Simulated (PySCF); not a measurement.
A geometry optimisation on C2H12In2N2.

Computed with PBE0-D3(BJ)/def2-SVP geometry optimisation, gas phase, def2 core potentials past Kr (PySCF 2.14.0). Start geometry: GFN2-xTB. The input is one job of a driver script: a line of settings, then coordinates in Å.

Command:
```bash
OMP_NUM_THREADS=1 python probes_run.py task.json out
```

Input:
```
{"job": {"xc": "PBE0", "basis": "def2-SVP", "d3": "d3bj", "grid": 1, "maxiter": 40, "shake": 0.03, "kind": "geom"}, "charge": 0, "multiplicity": 1}
In     1.107150     1.016990     1.006690
H      0.790250     1.899610     2.458220
H      2.360850     1.074290    -0.016330
N     -0.635930     1.379560    -0.319650
C     -0.398470     1.332470    -1.763340
In    -1.708580    -0.508660     0.343800
H     -1.917600    -1.494470    -1.014830
H     -2.729080    -0.181660     1.608740
N      0.303560    -0.981480     1.246230
C      1.050300    -1.945400     0.382890
H     -1.306460     2.204010    -0.090080
H      0.217170     2.237630    -1.998370
H     -1.371210     1.333310    -2.395710
H      0.165270     0.469910    -1.907300
H      0.280540    -1.382920     2.145020
H      1.063630    -1.518090    -0.651660
H      0.599100    -2.899910     0.339460
H      2.073190    -2.018260     0.703930
```

Output:
```
step   0  E = -572.82172963  max force = 0.055552
step   1  E = -572.84319993  max force = 0.013678
step   2  E = -572.84492172  max force = 0.007441
step   3  E = -572.84616029  max force = 0.004906
step   4  E = -572.84640417  max force = 0.003525
step   5  E = -572.84656329  max force = 0.000891
step   6  E = -572.84661138  max force = 0.001220
step   7  E = -572.84669876  max force = 0.001734
step   8  E = -572.84676351  max force = 0.001443
step   9  E = -572.84681966  max force = 0.000697
step  10  E = -572.84686671  max force = 0.001104
step  11  E = -572.84692333  max force = 0.001655
step  12  E = -572.84697695  max force = 0.001690
step  13  E = -572.84701044  max force = 0.000976
step  14  E = -572.84702451  max force = 0.000534
step  15  E = -572.84702951  max force = 0.000481
step  16  E = -572.84703111  max force = 0.000375
optimisation converged
```

Energies in Eh; «max force» is the largest Cartesian gradient component in Eh/bohr.

Task: How much energy does the optimisation release, in kJ/mol?

Result: E(step 0) − E(last step) = 0.025301 Eh, which is 66.4 kJ/mol.

In short: final energy -572.84703 Eh after 16 steps; dipole 0.02 D.

Task: Where do the atoms end?

Result: 0.414 Å rms from the input after alignment:
```
atom  x, y, z in Å
In1    1.1237    1.0871    0.7577
H2     1.0083    2.0305    2.2031
H3     2.4110    0.9435   -0.3865
N4    -0.7837    1.3267   -0.3849
C5    -0.6630    1.6233   -1.8105
In6   -1.5902   -0.6853    0.1589
H7    -1.5682   -1.6574   -1.2706
H8    -2.8214   -0.4856    1.3572
N9     0.3681   -0.9686    1.2000
C10    1.1954   -2.0890    0.7563
H11   -1.3486    2.0506    0.0601
H12   -0.1618    2.5888   -2.0010
H13   -1.6417    1.6507   -2.3211
H14   -0.0623    0.8447   -2.3050
H15    0.2026   -1.0566    2.2033
H16    1.3854   -2.0085   -0.3250
H17    0.7108   -3.0661    0.9285
H18    2.1793   -2.1120    1.2572
```

Time: 5.5 min; peak memory 0.72 GiB. Hardware: one thread, Arm Neoverse V1 (aarch64) (shared host).
Labels such as C1 count atoms from 1, the log's own numbers from 0.
